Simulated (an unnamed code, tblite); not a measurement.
Removing and adding an electron: 1-butyl-3-methylimidazolium nonaflate, `CCCCn1cc[n+](C)c1.O=S(=O)([O-])C(F)(F)C(F)(F)C(F)(F)C(F)(F)F`. The state is a singlet with charge 0. Geometry: PBE-D4/def2-SVP. The unnamed code, gas phase; energy differences of separate SCF runs; the oxidised species was run as a doublet alone; the reduced species was run as a doublet alone.

```xyz
42

C     2.6304   -4.6823   -1.9067
C     2.7716   -3.1958   -1.5773
C     1.7753   -2.7156   -0.5175
C     1.9070   -1.2431   -0.1329
N     1.6413   -0.3291   -1.2556
C     2.5666    0.4223   -1.9490
C     1.8643    1.2631   -2.7810
N     0.5220    1.0030   -2.5798
C    -0.6051    1.7765   -3.0989
C     0.4084    0.0462   -1.6404
H     2.7925   -5.3118   -1.0070
H     3.3624   -5.0023   -2.6751
H     1.6162   -4.9152   -2.2930
H     3.8064   -2.9855   -1.2239
H     2.6428   -2.5960   -2.5062
H     0.7331   -2.9139   -0.8529
H     1.9019   -3.3056    0.4159
H     1.1858   -0.9520    0.6614
H     2.9296   -1.0084    0.2215
H     3.6417    0.3128   -1.7840
H     2.2079    2.0259   -3.4850
H    -1.3083    1.1105   -3.6350
H    -0.2190    2.5406   -3.7967
H    -1.1107    2.2449   -2.2249
H    -0.5231   -0.2923   -1.1721
O    -1.4508    2.0776   -0.1753
S    -0.4501    1.5370    0.8024
O    -0.6325    0.0720    1.1133
O     0.9665    1.9408    0.5536
C    -0.8785    2.3946    2.4307
F    -0.1886    1.7935    3.4280
F    -0.4706    3.6844    2.3391
C    -2.3890    2.4400    2.8234
F    -3.0458    3.2480    1.9638
F    -2.4471    3.0025    4.0704
C    -3.1423    1.0746    2.8951
F    -3.4288    0.6555    1.6431
F    -2.3752    0.1529    3.5237
C    -4.4963    1.1513    3.6769
F    -5.1889    0.0192    3.4539
F    -4.2878    1.2664    4.9964
F    -5.2353    2.1929    3.2577
```

The xTB rows come from tblite. Single mean-field runs in def2-TZVP are fitted with def2-universal-jkfit. HOMO above LUMO, or a gap near zero within one spin, warns that the state may not be the lowest or that an electron is smeared out.

| level | −HOMO (eV) | vertical IE (eV) | −LUMO (eV) | vertical EA (eV) | HOMO–LUMO gap (eV) | IE − EA (eV) | remarks |
| --- | --- | --- | --- | --- | --- | --- | --- |
| GFN2-xTB | 11.27 | 13.69 | 7.79 | 4.55 | 3.49 | 9.14 | – |
| PBE0-D4/def2-TZVP | 7.19 | 9.04 | 1.27 | -0.25 | 5.91 | 9.29 | HOMO above zero (-1 doublet) |
| r2SCAN0-D4/def2-TZVP | 7.48 | 9.17 | 1.19 | -0.22 | 6.29 | 9.39 | HOMO above zero (-1 doublet) |

Problem. Estimate the rows for GFN1-xTB, PBE-D4/def2-TZVP.

Solution. 
| level | −HOMO (eV) | vertical IE (eV) | −LUMO (eV) | vertical EA (eV) | HOMO–LUMO gap (eV) | IE − EA (eV) | remarks |
| --- | --- | --- | --- | --- | --- | --- | --- |
| GFN1-xTB | 12.35 | 14.74 | 8.56 | 5.39 | 3.79 | 9.35 | – |
| PBE-D4/def2-TZVP | 5.52 | 8.44 | 2.21 | -0.24 | 3.32 | 8.67 | HOMO above zero (-1 doublet), gap within one spin near zero (+1 doublet), gap within one spin near zero (-1 doublet) |

Relaxing the reduced species (PBE-D4/def2-SVP) changes its energy by -0.70 eV at PBE-D4/def2-TZVP, so the adiabatic electron affinity to this nearest minimum is 0.46 eV. At PBE0-D4/def2-TZVP it is 0.41 eV. The highest occupied level of the relaxed charge -1 doublet lies above zero (up to 1.23 eV). By energy differences its removal costs 0.46 eV (each at its own geometry, to the charge 0 singlet, at PBE-D4/def2-TZVP); self-interaction error and the lack of diffuse functions both raise the level.     A HOMO above zero means that the electron is unbound at that level or that self-interaction error raises the level; the energy of removing that electron tells which. Raw xTB energy differences between charge states are shifted by several eV; the methods need an empirical correction for them. Sets without diffuse functions give affinities that are too small. A negative affinity means that the extra electron isn't bound; its size then hangs on the basis.

Wall times with 42 atoms in the input: PBE-D4/def2-TZVP single point in the unnamed code (4 runs), 15 to 22 s each on one NVIDIA H100 GPU, with 2 threads; PBE0-D4/def2-TZVP single point in the unnamed code (3 runs), 16 to 25 s each on one NVIDIA H100 GPU, with 2 threads; r2SCAN0-D4/def2-TZVP single point in the unnamed code (3 runs), 21 to 27 s each on one NVIDIA H100 GPU, with 2 threads. They ran on 2 threads of AMD EPYC 7R13, plus one NVIDIA H100 GPU. The hosts and some GPUs were shared with other jobs. The unnamed code was a development build.
